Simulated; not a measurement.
The numbers below are computed, except where a source is named.
Lr49+, 54 electrons, occupied as [Kr] 4d10 4f8.

Code: a radial shooting solver on a logarithmic mesh with Libxc functionals. Model: scalar-relativistic Kohn-Sham, PBE, spin-polarised, spherical densities, point nucleus; open shells are filled with parallel spins first (spin-orbit coupling, left out, can overturn this in heavy ions).

Energy parts (Ry):
total: -72032.1989
kinetic: 90966.0710
electron-nucleus: -178789.0870
Hartree: 16775.4763
exchange-correlation: -984.6592

Orbitals (lengths in bohr, moments of r in powers of bohr):
orbital  occ.  eigenvalue (Ry)      <r>
1s up       1        -11505.95  0.01138
1s down     1        -11505.95  0.01138
2s up       1        -2379.890  0.04774
2s down     1        -2379.861  0.04774
2p up       3        -1911.475  0.04632
2p down     3        -1911.444  0.04632
3s up       1        -737.3544   0.1234
3s down     1        -736.5922   0.1233
3p up       3        -610.3195   0.1305
3p down     3        -609.4604   0.1304
3d up       5        -521.2713   0.1194
3d down     5        -520.5974   0.1193
4s up       1        -304.0915   0.2574
4s down     1        -302.9696   0.2577
4p up       3        -260.7922   0.2791
4p down     3        -259.7885   0.2795
4d up       5        -226.0566   0.2825
4d down     5        -225.0578   0.2830
4f up       7        -194.0443   0.2627
4f down     1        -192.8328   0.2634

The highest occupied level is 4f down at -2623.6 eV. Summed over all electrons, <r^2> = 2.565 bohr^2, which gives a Langevin (diamagnetic) susceptibility term of -2.03 x 10^-6 cm^3/mol. Spin moment in Bohr magnetons: 6.

Run time: the run behind this took 0.27 s on one thread (processor not recorded).
